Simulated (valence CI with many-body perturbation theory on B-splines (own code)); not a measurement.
**Missing levels of Fr LXXX**

Computed by valence CI with perturbative core correlation (CI+MBPT): six valence electrons over a frozen Dirac-Fock core [He], radial functions for each j: 9 s, 9 p, 8 d, 6 f, 3 g, 1 h, with the one-electron correlation potential Σ1 (screened to all orders), the two-electron term Σ2, the three-electron term Σ3, Breit, model QED; selected single and double excitations, second order for the rest, scaled by the run's own slope (own B-spline code, finite nucleus).

No measured spectrum was set against this ion. As an estimate, large intervals hold to a few tenths of a per cent, small ones and those within an open d or f shell to about a per cent. Among the levels kept, up to 1900 cm⁻¹ of a level comes from second order outside the variational space, and about a tenth of that is noise between levels of different J, which matters for small intervals.

```
                         Level  E (eV)
    (2s^2 2p1/2^2 2p3/2^2) J=2       0
    (2s^2 2p1/2^2 2p3/2^2) J=0      78
      (2s^2 2p1/2 2p3/2^3) J=1    3002
      (2s^2 2p1/2 2p3/2^3) J=2    3020
      (2s 2p1/2^2 2p3/2^3) J=2    3531
      (2s 2p1/2^2 2p3/2^3) J=1    3638
            (2s^2 2p3/2^4) J=0    6064
        (2s 2p1/2 2p3/2^4) J=0    6551
        (2s 2p1/2 2p3/2^4) J=1       ?
         (2p1/2^2 2p3/2^4) J=0    7215
   (2s^2 2p1/2^2 2p3/2 3s) J=2   11940
   (2s^2 2p1/2^2 2p3/2 3s) J=1   11952
(2s^2 2p1/2^2 2p3/2 3p1/2) J=1       ?
(2s^2 2p1/2^2 2p3/2 3p1/2) J=2   12101
(2s^2 2p1/2^2 2p3/2 3p3/2) J=3       ?
(2s^2 2p1/2^2 2p3/2 3p3/2) J=1   12964
(2s^2 2p1/2^2 2p3/2 3p3/2) J=2       ?
(2s^2 2p1/2^2 2p3/2 3p3/2) J=0   13034
(2s^2 2p1/2^2 2p3/2 3d3/2) J=2       ?
(2s^2 2p1/2^2 2p3/2 3d3/2) J=3       ?
```

Levels are named by their leading jj configuration (3d3/2^4 stands for four electrons in 3d with j = 3/2), which in mixed levels can hold well under half, so a name can repeat and another be missing.

**Question.** The levels stand in rising order. What does the calculation give for the missing energies?

**Answer.** (2s 2p1/2 2p3/2^4) J=1 6593; (2s^2 2p1/2^2 2p3/2 3p1/2) J=1 12100; (2s^2 2p1/2^2 2p3/2 3p3/2) J=3 12963; (2s^2 2p1/2^2 2p3/2 3p3/2) J=2 13000; (2s^2 2p1/2^2 2p3/2 3d3/2) J=2 13111; (2s^2 2p1/2^2 2p3/2 3d3/2) J=3 13120.

Cost: the calculation behind this took 4.7 min on one thread of Intel Xeon at 2.3 GHz. The host was shared with other jobs, which can slow a run.
